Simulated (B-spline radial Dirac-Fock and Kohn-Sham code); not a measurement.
Auger decay of the 2s hole in Pa⁵⁺

System: the Pa⁵⁺ ion in the configuration [Xe] 4f14 5d10 6s2 6p6, inside a Watson sphere of charge -5 and radius 3 Å (a model of the Madelung potential; inside it an electron's potential energy is raised by 24.0 eV).

The run's input, task.json:

```json
{"items": [{
  "Z": 91,
  "q": 5,
  "cfg": [[1, 0, 2], [2, 0, 2], [2, 1, 6], [3, 0, 2], [3, 1, 6], [3, 2, 10], [4, 0, 2], [4, 1, 6], [4, 2, 10], [4, 3, 14], [5, 0, 2], [5, 1, 6], [5, 2, 10], [6, 0, 2], [6, 1, 6]],
  "A": 231,
  "rrms": 5.6995,
  "watson": [-5, 3.0],
  "do": ["binding", "quiet", "decay"],
  "holes": ["K", "L1", "L2", "L3", "M1", "M2", "M3", "M4", "M5", "N1", "N2", "N3", "N4", "N5", "N6", "N7"]
}]}
```

Run with: `python xray_run.py task.json out`

Level of theory: one-electron (LDA, Dirac) transition rates at Dirac-Fock energies; a radial finite-basis atomic code. Kinetic energies are configuration averages from the vacuum level; the two-hole energies are estimated from single-hole states.

```tsv
transition	kinetic energy (eV)	width (meV)	share (%)
L1-L3M3	41.04	471	3.4
L1-L2N6	345.0	202	1.5
L1-L2N7	355.7	270	2.0
L1-L2O1	416.7	80.4	0.6
L1-L3M4	590.7	3440	24.9
L1-L3M5	768.8	4240	30.7
L1-L3N1	2891.5	252	1.8
L1-L3N2	3052.0	102	0.7
L1-L3N3	3276.2	125	0.9
L1-L3N4	3534.9	508	3.7
L1-L3N5	3577.8	603	4.4
L1-L3N6	3926.9	351	2.5
L1-L3N7	3937.7	425	3.1
L1-L3O4	4219.1	94.8	0.7
L1-L3O5	4227.5	111	0.8
L1-M1M1	10228.3	78.4	0.6
L1-M1M2	10603.4	164	1.2
L1-M1M3	11440.1	241	1.7
L1-M1M4	11993.1	179	1.3
L1-M1M5	12162.2	216	1.6
L1-M2M5	12516.8	87.2	0.6
L1-M4M5	13913.3	296	2.1
L1-M5M5	14084.2	76.7	0.6
L1-M1N3	14638.6	61.7	0.4
```

Coster-Kronig rates are the weakest part of this model and often come out 1.5 to 2.5 times too large. The listed channels hold 92 % of the non-radiative rate. Summed by principal shells, of 13.8 eV in all: LLM 59.0 %, LLN 20.5 %, LMM 10.1 %, LMN 4.4 %, LLO 3.9 %, LMO 0.9 %.

Values without a named source are computed, but for edge energies of neutral atoms, which are taken from tables.
